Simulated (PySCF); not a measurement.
## Electron correlation in At⁺ (astatine, charge +1)

[Xe] 4f14 5d10 6s2 6p4, high-spin 3P determinant. Calculation: PySCF 2.14, in def2-TZVP with the def2 core potential (60 electrons) (6s5p3d2f, 50 functions); a scalar-relativistic core potential. Frozen: 5s2 5p6 5d10; 6 electrons correlated.

MP2 pair energies summed by pair of shells (mhartree):

```
 pair  energy  share (%)
6p-6p  -35.66       47.3
6s-6p  -33.84       44.9
6s-6s   -5.92        7.8
```

Total MP2 correlation energy: -75.42 mhartree.

Same-spin part -17.38 and opposite-spin part -58.03 mhartree; SCS-MP2 scales them by 1/3 and 6/5 to -75.43 mhartree.

```
  level  correlation energy (mhartree)
   CCSD                         -90.11
    (T)                          -2.15
CCSD(T)                         -92.26
```

Diagnostics: T1 = 0.0059, D1 = 0.0164, largest double amplitude 0.037.

Q: Is a single reference adequate?

A: Yes, within this model without spin-orbit coupling: T1 lies below 0.03 and no double amplitude reaches 0.07.

Spin-orbit coupling is strong in this species, so the high-spin LS determinant is a model state.

Timing: of two timed runs behind this, the shorter needed 0.04 s of wall time and the longer 1.1 s, on one thread of Arm Neoverse V1. The hosts were shared, so the times are rough. Work shared with other runs, such as the integrals, isn't counted.
